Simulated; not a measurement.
Consider the redistribution: `C[CH](C)[AlH][NH2]` + `S=[CH][SbH2]` → `[NH2][AlH][CH]=S` + `C[CH](C)[SbH2]`.

Computed with an electronic-structure code on PBE0-D4/def2-TZVP structures; ΔE is electronic, products minus reactants. CBS: MP2 limit from def2 TZ/QZ plus the TZ coupled-cluster correction, frozen cores. Functionals use def2-TZVPP. B3LYP here is the variant with VWN-RPA as its local correlation; programs differ in this. Elements past krypton have def2 core potentials. For Sb outer-core shells are correlated without core-valence functions, which leaves a few kJ/mol of doubt a bond. One conformer a species, not always the lowest.

| level | ΔE (kJ/mol) | difference from CCSD(T)/CBS |
| --- | --- | --- |
| PBE-D4 | -14.1 | 12.2 |
| r2SCAN-D4 | -16.0 | 10.3 |
| B97M-V | -18.3 | 8.0 |
| r2SCANh-D4 | -17.2 | 9.1 |
| r2SCAN0-D4 | -18.9 | 7.4 |
| BHLYP-D4 | -22.4 | 3.9 |
| CAM-B3LYP-D4 | -20.1 | 6.2 |
| ωB97X-V | -21.1 | 5.2 |
| B2PLYP | -19.4 | 6.9 |
| PBE | -12.2 | 14.1 |
| B3LYP | -15.5 | 10.8 |
| CAM-B3LYP | -18.3 | 8.0 |
| LC-ωPBE | -18.3 | 8.0 |
| CCSD/def2-TZVPP | -26.1 | 0.2 |
| HF/def2-QZVPP | -23.8 | 2.5 |
| MP2/CBS(def2) | -25.9 | 0.4 |
| CCSD(T)/CBS | -26.3 | 0 |

Largest T1 diagnostic among the species: 0.017.

From PBE to PBE0 (25 % exact exchange), in def2-TZVPP and without D4, ΔE moves by −3.9 kJ/mol. The D4 term adds −3.4 kJ/mol with B3LYP and −1.7 kJ/mol with PBE0; it sums over pairs of atoms, weighted by their polarisabilities, and B3LYP, whose exchange is more repulsive, gets the larger term. Leaving LDA and LC-ωPBE aside and taking each functional with its dispersion term where it has one, the values spread over 8.3 kJ/mol, from BHLYP-D4 to PBE-D4.

CCSD(T)/CBS has its own doubt, a few kJ/mol and more with outer-core shells, so smaller differences from it don't rank the levels.

Wall-clock times of runs on species here (6 to 15 atoms): PBE-D4/def2-TZVPP single point (4 runs), 1.6 to 7 s each on 2 to 4 threads, plus one NVIDIA H100 GPU for one of the runs; PBE0-D4/def2-TZVP vibrational analysis (4 runs), 57 s to 3.3 min each on 2 to 4 threads, plus one NVIDIA H100 GPU for one of the runs. They ran on various AMD EPYC and Intel Xeon processors (where recorded). Some hosts and some GPUs were shared, and the program was a development build.
